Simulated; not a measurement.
**Molecular dynamics of C2H6SSi**

Input:

```yaml
crystal:
  periodic: [false, false, false]
  atoms:
    - { symbol: Si, position_ang: [-0.907334, 1.15789, 0.355021] }
    - { symbol: C, position_ang: [0.197186, 0.095694, -0.708194] }
    - { symbol: C, position_ang: [1.259162, -0.69381, -0.1074] }
    - { symbol: S, position_ang: [-0.1443, -1.881168, -0.174374] }
    - { symbol: H, position_ang: [-0.463885, 2.575664, 0.160073] }
    - { symbol: H, position_ang: [-0.859639, 0.845949, 1.8308] }
    - { symbol: H, position_ang: [-2.324581, 1.032539, -0.097677] }
    - { symbol: H, position_ang: [-0.305409, -1.547927, -1.501692] }
    - { symbol: H, position_ang: [2.104766, -1.0461, -0.716431] }
    - { symbol: H, position_ang: [1.527233, -0.589831, 0.962873] }
basis:
  gaussian: { orbitals: def2-SVP }
hamiltonian:
  xc: pbe0
md:
  timestep: 0.5
  n_steps: 200
  ensemble: nve
  temperature: 100.0
  initial_velocities: maxwell_boltzmann
  seed: 9188
```

Command:

```bash
$ dft run input.yaml --threads 2 --pin off --max-ram 3072MiB --backend cpu --events-out ev --progress --plain --runs-dir out
```

It starts at the highest image of a converged band. Of that band: Neighbouring images differ by up to 1.7 eV, so the band resolves the path poorly. A vibrational analysis at the climbing image gives one clearly imaginary mode, 743i cm⁻¹: a first-order saddle point.

Output, in part (one step line in 3, the closing report, with atoms numbered from 0):

```
md step     0: t =     0.00 fs  T =   100.0 K  F+E_penalty+E_count = -20863.69563826 eV  E_kin = 0.103408 eV  conserved = -20863.59223026 eV  (28 SCF iters)
md step     3: t =     1.50 fs  T =    79.1 K  F+E_penalty+E_count = -20863.67375070 eV  E_kin = 0.081847 eV  conserved = -20863.59190392 eV  (26 SCF iters)
md step     6: t =     3.00 fs  T =    53.1 K  F+E_penalty+E_count = -20863.64646362 eV  E_kin = 0.054884 eV  conserved = -20863.59157948 eV  (25 SCF iters)
md step     9: t =     4.50 fs  T =    58.5 K  F+E_penalty+E_count = -20863.65229148 eV  E_kin = 0.060449 eV  conserved = -20863.59184255 eV  (27 SCF iters)
md step    12: t =     6.00 fs  T =    69.1 K  F+E_penalty+E_count = -20863.66345760 eV  E_kin = 0.071484 eV  conserved = -20863.59197316 eV  (26 SCF iters)
md step    15: t =     7.50 fs  T =    67.3 K  F+E_penalty+E_count = -20863.66145563 eV  E_kin = 0.069628 eV  conserved = -20863.59182747 eV  (26 SCF iters)
md step    18: t =     9.00 fs  T =    68.3 K  F+E_penalty+E_count = -20863.66234973 eV  E_kin = 0.070603 eV  conserved = -20863.59174675 eV  (27 SCF iters)
md step    21: t =    10.50 fs  T =    83.1 K  F+E_penalty+E_count = -20863.67770982 eV  E_kin = 0.085952 eV  conserved = -20863.59175786 eV  (28 SCF iters)
md step    24: t =    12.00 fs  T =   114.5 K  F+E_penalty+E_count = -20863.71000536 eV  E_kin = 0.118416 eV  conserved = -20863.59158972 eV  (31 SCF iters)
md step    27: t =    13.50 fs  T =   185.1 K  F+E_penalty+E_count = -20863.78274910 eV  E_kin = 0.191411 eV  conserved = -20863.59133774 eV  (30 SCF iters)
md step    30: t =    15.00 fs  T =   325.2 K  F+E_penalty+E_count = -20863.92750087 eV  E_kin = 0.336281 eV  conserved = -20863.59122036 eV  (31 SCF iters)
md step    33: t =    16.50 fs  T =   560.3 K  F+E_penalty+E_count = -20864.17008119 eV  E_kin = 0.579422 eV  conserved = -20863.59065903 eV  (30 SCF iters)
md step    36: t =    18.00 fs  T =   958.2 K  F+E_penalty+E_count = -20864.58244619 eV  E_kin = 0.990845 eV  conserved = -20863.59160085 eV  (30 SCF iters)
md step    39: t =    19.50 fs  T =  1416.2 K  F+E_penalty+E_count = -20865.06002745 eV  E_kin = 1.464447 eV  conserved = -20863.59558027 eV  (30 SCF iters)
md step    42: t =    21.00 fs  T =  1832.9 K  F+E_penalty+E_count = -20865.48357420 eV  E_kin = 1.895368 eV  conserved = -20863.58820610 eV  (29 SCF iters)
md step    45: t =    22.50 fs  T =  2501.4 K  F+E_penalty+E_count = -20866.19016987 eV  E_kin = 2.586675 eV  conserved = -20863.60349464 eV  (30 SCF iters)
md step    48: t =    24.00 fs  T =  2330.8 K  F+E_penalty+E_count = -20866.00695780 eV  E_kin = 2.410196 eV  conserved = -20863.59676150 eV  (30 SCF iters)
md step    51: t =    25.50 fs  T =  1764.8 K  F+E_penalty+E_count = -20865.41733273 eV  E_kin = 1.824952 eV  conserved = -20863.59238058 eV  (30 SCF iters)
md step    54: t =    27.00 fs  T =  1356.2 K  F+E_penalty+E_count = -20864.99409259 eV  E_kin = 1.402381 eV  conserved = -20863.59171131 eV  (30 SCF iters)
md step    57: t =    28.50 fs  T =  1204.2 K  F+E_penalty+E_count = -20864.83690415 eV  E_kin = 1.245214 eV  conserved = -20863.59169003 eV  (30 SCF iters)
md step    60: t =    30.00 fs  T =  1305.3 K  F+E_penalty+E_count = -20864.94179955 eV  E_kin = 1.349750 eV  conserved = -20863.59204954 eV  (31 SCF iters)
md step    63: t =    31.50 fs  T =  1606.8 K  F+E_penalty+E_count = -20865.25530759 eV  E_kin = 1.661580 eV  conserved = -20863.59372787 eV  (31 SCF iters)
md step    66: t =    33.00 fs  T =  1873.4 K  F+E_penalty+E_count = -20865.53721612 eV  E_kin = 1.937194 eV  conserved = -20863.60002222 eV  (30 SCF iters)
md step    69: t =    34.50 fs  T =  1428.6 K  F+E_penalty+E_count = -20865.07808444 eV  E_kin = 1.477337 eV  conserved = -20863.60074730 eV  (30 SCF iters)
md step    72: t =    36.00 fs  T =   806.3 K  F+E_penalty+E_count = -20864.41783587 eV  E_kin = 0.833770 eV  conserved = -20863.58406544 eV  (30 SCF iters)
md step    75: t =    37.50 fs  T =  1191.3 K  F+E_penalty+E_count = -20864.83343413 eV  E_kin = 1.231869 eV  conserved = -20863.60156541 eV  (30 SCF iters)
md step    78: t =    39.00 fs  T =  1056.3 K  F+E_penalty+E_count = -20864.68622487 eV  E_kin = 1.092316 eV  conserved = -20863.59390908 eV  (30 SCF iters)
md step    81: t =    40.50 fs  T =   831.2 K  F+E_penalty+E_count = -20864.45055608 eV  E_kin = 0.859530 eV  conserved = -20863.59102654 eV  (30 SCF iters)
md step    84: t =    42.00 fs  T =   914.2 K  F+E_penalty+E_count = -20864.53634632 eV  E_kin = 0.945312 eV  conserved = -20863.59103474 eV  (30 SCF iters)
md step    87: t =    43.50 fs  T =  1328.4 K  F+E_penalty+E_count = -20864.96542710 eV  E_kin = 1.373643 eV  conserved = -20863.59178459 eV  (30 SCF iters)
md step    90: t =    45.00 fs  T =  1975.5 K  F+E_penalty+E_count = -20865.63690365 eV  E_kin = 2.042859 eV  conserved = -20863.59404457 eV  (30 SCF iters)
md step    93: t =    46.50 fs  T =  2562.4 K  F+E_penalty+E_count = -20866.24780509 eV  E_kin = 2.649749 eV  conserved = -20863.59805574 eV  (29 SCF iters)
md step    96: t =    48.00 fs  T =  2655.7 K  F+E_penalty+E_count = -20866.34236299 eV  E_kin = 2.746195 eV  conserved = -20863.59616817 eV  (28 SCF iters)
md step    99: t =    49.50 fs  T =  2301.8 K  F+E_penalty+E_count = -20865.97587282 eV  E_kin = 2.380226 eV  conserved = -20863.59564724 eV  (30 SCF iters)
md step   102: t =    51.00 fs  T =  1661.3 K  F+E_penalty+E_count = -20865.31121803 eV  E_kin = 1.717914 eV  conserved = -20863.59330364 eV  (29 SCF iters)
md step   105: t =    52.50 fs  T =  1046.3 K  F+E_penalty+E_count = -20864.67287916 eV  E_kin = 1.082008 eV  conserved = -20863.59087160 eV  (30 SCF iters)
md step   108: t =    54.00 fs  T =   764.8 K  F+E_penalty+E_count = -20864.38135179 eV  E_kin = 0.790849 eV  conserved = -20863.59050280 eV  (30 SCF iters)
md step   111: t =    55.50 fs  T =   868.2 K  F+E_penalty+E_count = -20864.48971892 eV  E_kin = 0.897801 eV  conserved = -20863.59191840 eV  (31 SCF iters)
md step   114: t =    57.00 fs  T =  1128.4 K  F+E_penalty+E_count = -20864.76451744 eV  E_kin = 1.166848 eV  conserved = -20863.59766983 eV  (30 SCF iters)
md step   117: t =    58.50 fs  T =  1028.5 K  F+E_penalty+E_count = -20864.65548682 eV  E_kin = 1.063526 eV  conserved = -20863.59196115 eV  (30 SCF iters)
md step   120: t =    60.00 fs  T =  1362.6 K  F+E_penalty+E_count = -20865.00214934 eV  E_kin = 1.409018 eV  conserved = -20863.59313132 eV  (30 SCF iters)
md step   123: t =    61.50 fs  T =  1940.9 K  F+E_penalty+E_count = -20865.60955111 eV  E_kin = 2.007078 eV  conserved = -20863.60247297 eV  (30 SCF iters)
md step   126: t =    63.00 fs  T =  1689.2 K  F+E_penalty+E_count = -20865.34136390 eV  E_kin = 1.746717 eV  conserved = -20863.59464717 eV  (30 SCF iters)
md step   129: t =    64.50 fs  T =  1310.8 K  F+E_penalty+E_count = -20864.94701618 eV  E_kin = 1.355473 eV  conserved = -20863.59154300 eV  (30 SCF iters)
md step   132: t =    66.00 fs  T =  1241.5 K  F+E_penalty+E_count = -20864.87471353 eV  E_kin = 1.283827 eV  conserved = -20863.59088668 eV  (30 SCF iters)
md step   135: t =    67.50 fs  T =  1570.6 K  F+E_penalty+E_count = -20865.21633507 eV  E_kin = 1.624155 eV  conserved = -20863.59218019 eV  (29 SCF iters)
md step   138: t =    69.00 fs  T =  2121.0 K  F+E_penalty+E_count = -20865.78960690 eV  E_kin = 2.193241 eV  conserved = -20863.59636596 eV  (30 SCF iters)
md step   141: t =    70.50 fs  T =  2338.9 K  F+E_penalty+E_count = -20866.02250991 eV  E_kin = 2.418649 eV  conserved = -20863.60386137 eV  (30 SCF iters)
md step   144: t =    72.00 fs  T =  1668.7 K  F+E_penalty+E_count = -20865.31521980 eV  E_kin = 1.725540 eV  conserved = -20863.58967941 eV  (30 SCF iters)
md step   147: t =    73.50 fs  T =  1410.7 K  F+E_penalty+E_count = -20865.05440706 eV  E_kin = 1.458754 eV  conserved = -20863.59565282 eV  (30 SCF iters)
md step   150: t =    75.00 fs  T =  1276.9 K  F+E_penalty+E_count = -20864.91750916 eV  E_kin = 1.320429 eV  conserved = -20863.59708065 eV  (30 SCF iters)
md step   153: t =    76.50 fs  T =   814.2 K  F+E_penalty+E_count = -20864.43351170 eV  E_kin = 0.841979 eV  conserved = -20863.59153261 eV  (30 SCF iters)
md step   156: t =    78.00 fs  T =   606.2 K  F+E_penalty+E_count = -20864.21673995 eV  E_kin = 0.626856 eV  conserved = -20863.58988429 eV  (30 SCF iters)
md step   159: t =    79.50 fs  T =   886.1 K  F+E_penalty+E_count = -20864.50731029 eV  E_kin = 0.916315 eV  conserved = -20863.59099499 eV  (30 SCF iters)
md step   162: t =    81.00 fs  T =  1503.8 K  F+E_penalty+E_count = -20865.14972012 eV  E_kin = 1.555007 eV  conserved = -20863.59471275 eV  (30 SCF iters)
md step   165: t =    82.50 fs  T =  2011.0 K  F+E_penalty+E_count = -20865.67550770 eV  E_kin = 2.079559 eV  conserved = -20863.59594864 eV  (30 SCF iters)
md step   168: t =    84.00 fs  T =  2281.0 K  F+E_penalty+E_count = -20865.95168387 eV  E_kin = 2.358736 eV  conserved = -20863.59294809 eV  (29 SCF iters)
md step   171: t =    85.50 fs  T =  2438.5 K  F+E_penalty+E_count = -20866.11942312 eV  E_kin = 2.521653 eV  conserved = -20863.59776965 eV  (30 SCF iters)
md step   174: t =    87.00 fs  T =  2162.6 K  F+E_penalty+E_count = -20865.83032939 eV  E_kin = 2.236262 eV  conserved = -20863.59406716 eV  (30 SCF iters)
md step   177: t =    88.50 fs  T =  1796.4 K  F+E_penalty+E_count = -20865.44983742 eV  E_kin = 1.857579 eV  conserved = -20863.59225877 eV  (30 SCF iters)
md step   180: t =    90.00 fs  T =  1595.5 K  F+E_penalty+E_count = -20865.24221024 eV  E_kin = 1.649867 eV  conserved = -20863.59234327 eV  (30 SCF iters)
md step   183: t =    91.50 fs  T =  1557.8 K  F+E_penalty+E_count = -20865.20486592 eV  E_kin = 1.610925 eV  conserved = -20863.59394055 eV  (30 SCF iters)
md step   186: t =    93.00 fs  T =  1432.3 K  F+E_penalty+E_count = -20865.08120117 eV  E_kin = 1.481134 eV  conserved = -20863.60006670 eV  (30 SCF iters)
md step   189: t =    94.50 fs  T =   795.3 K  F+E_penalty+E_count = -20864.41169815 eV  E_kin = 0.822412 eV  conserved = -20863.58928627 eV  (30 SCF iters)
md step   192: t =    96.00 fs  T =   822.3 K  F+E_penalty+E_count = -20864.44592131 eV  E_kin = 0.850320 eV  conserved = -20863.59560109 eV  (30 SCF iters)
md step   195: t =    97.50 fs  T =  1059.5 K  F+E_penalty+E_count = -20864.69404504 eV  E_kin = 1.095637 eV  conserved = -20863.59840810 eV  (29 SCF iters)
md step   198: t =    99.00 fs  T =   863.9 K  F+E_penalty+E_count = -20864.48461124 eV  E_kin = 0.893327 eV  conserved = -20863.59128469 eV  (29 SCF iters)
md step   200: t =   100.00 fs  T =   869.1 K  F+E_penalty+E_count = -20864.48928868 eV  E_kin = 0.898762 eV  conserved = -20863.59052713 eV  (26 SCF iters)
Total energy: -20864.48931362 eV, -766.7558398168 hartree
Atom 0 at    -0.951091     1.130941     0.328859 Å, force     1.938828     1.178654     0.863167 eV/Å
Atom 1 at     0.072364    -0.079432    -0.621504 Å, force     0.081502    -2.143203    -6.572089 eV/Å
Atom 2 at     1.353779    -0.846690    -0.072235 Å, force    -2.317227     1.874328     0.500572 eV/Å
Atom 3 at    -0.109042    -1.780648    -0.196513 Å, force    -1.008455    -2.948689     1.187856 eV/Å
Atom 4 at    -0.403433     2.451016    -0.114134 Å, force    -0.456103     0.234388    -0.083925 eV/Å
Atom 5 at    -0.395221     1.020002     1.729358 Å, force    -0.345928    -0.145276    -0.060427 eV/Å
Atom 6 at    -2.402485     1.081309     0.342043 Å, force    -0.649462    -0.323646    -0.302719 eV/Å
Atom 7 at    -0.222378    -0.308079    -1.890752 Å, force     1.302494     1.840663     3.547697 eV/Å
Atom 8 at     2.362612    -1.225473    -0.268830 Å, force    -0.163669     0.579038    -1.076221 eV/Å
Atom 9 at     1.197056    -0.286315     0.821334 Å, force     1.618020    -0.146257     1.996089 eV/Å
Dipole moment:     0.058516     0.121328    -0.054423 e Å
```

All steps were run. The conserved energy stayed within 1.2 meV per atom of its start (net change 0.17 meV per atom), so the integration is sound. The system heated up, since it started high on the potential surface and ran downhill. A run of 0.1 ps of so small a system gives no equilibrium averages. The orbitals stay closed-shell, which can raise the energy where a bond breaks towards radicals; this wasn't checked here.

The step under study would form S4–H8 and break C2–H8. These pairs go: S4–H8 1.38 → 2.25 Å, C2–H8 1.89 → 1.32 Å. In the last frame they stand as before the step (other bonds may differ from the relaxed reactants and products). These pairs come and go: their bonding changes 8 times, last at 68 of 100 fs, so the outcome isn't settled. It ends as one piece, C2H6SSi. Pairs count as bonded within 1.25 times the sum of covalent radii (0.12 Å more for H–H).

Last frame:

```xyz
10
Properties=species:S:1:pos:R:3
Si -0.951 1.131 0.329
C 0.072 -0.079 -0.622
C 1.354 -0.847 -0.072
S -0.109 -1.781 -0.197
H -0.403 2.451 -0.114
H -0.395 1.020 1.729
H -2.402 1.081 0.342
H -0.222 -0.308 -1.891
H 2.363 -1.226 -0.269
H 1.197 -0.286 0.821
```

Time of the run: 5.6 min on 2 threads of Intel(R) Xeon(R) Platinum 8375C CPU @ 2.90GHz (Ice Lake) (shared host), peak memory 0.21 GiB.
